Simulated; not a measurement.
Total energies of trans-PtMe2(CNMe)2 (C₆H₁₂N₂Pt) from the program at PBE-D4/def2-TZVP, gas phase (1 Eh = 27.2114 eV = 2625.5 kJ/mol). The reference geometry is relaxed at PBE0-D4/def2-SVP.

| state | geometry | energy (Eh) |
| --- | --- | --- |
| charge 0 singlet | reference | -464.44499 |
| charge 1 doublet | reference | -464.18449 |
| charge 1 doublet | relaxed at PBE0-D4/def2-SVP | -464.20911 |
| charge 0 triplet | relaxed at PBE0-D4/def2-SVP | -464.37878 |
| free Pt atom (triplet) | – | -119.30159 |
| free C atom (triplet) | – | -37.79597 |
| free H atom (doublet) | – | -0.49962 |
| free N atom (quartet) | – | -54.53214 |

In the def2 sets Pt takes a core potential; there is no spin–orbit coupling.

**Question.** Work out the vertical ionisation energy to the doublet.

**Answer.** E(charge 1 doublet) − E(charge 0 singlet) = -464.18449 − (-464.44499) = 0.26050 Eh = 7.09 eV. For comparison, −ε of the highest occupied level is 4.57 eV at this level, 2.52 eV less.

**Question.** How much does the charge 1 doublet relax, and what is the adiabatic ionisation energy?

**Answer.** Relaxation: -464.18449 − (-464.20911) = 0.02462 Eh = 0.67 eV. Adiabatic ionisation energy: 0.23588 Eh = 6.42 eV, without zero-point energy. 

**Question.** Which of the charge 0 states is lowest, and how far above it are the others?

**Answer.** The singlet. triplet: -464.37878 − (-464.44499) = 0.06621 Eh = 173.8 kJ/mol.

**Question.** What is the binding energy per atom against free atoms?

**Answer.** Atoms: 1 × (-119.30159) + 6 × (-37.79597) + 12 × (-0.49962) + 2 × (-54.53214) = -461.13713 Eh. Binding: -461.13713 − (-464.44499) = 3.30786 Eh = 90.01 eV, or 4.29 eV for each of 21 atoms (no zero-point energy, no counterpoise term).

Run times: 4 timed runs behind this (PBE-D4/def2-TZVP single point; inputs of 21 atoms) took 4.6 to 11 s of wall time each, on 4 threads of Arm Neoverse V2. Launch command: `dft run in.yaml --threads 4 --pin off --events-out ev --progress --plain --max-ram 8704MiB`. The hosts were shared, and the program was a development build.
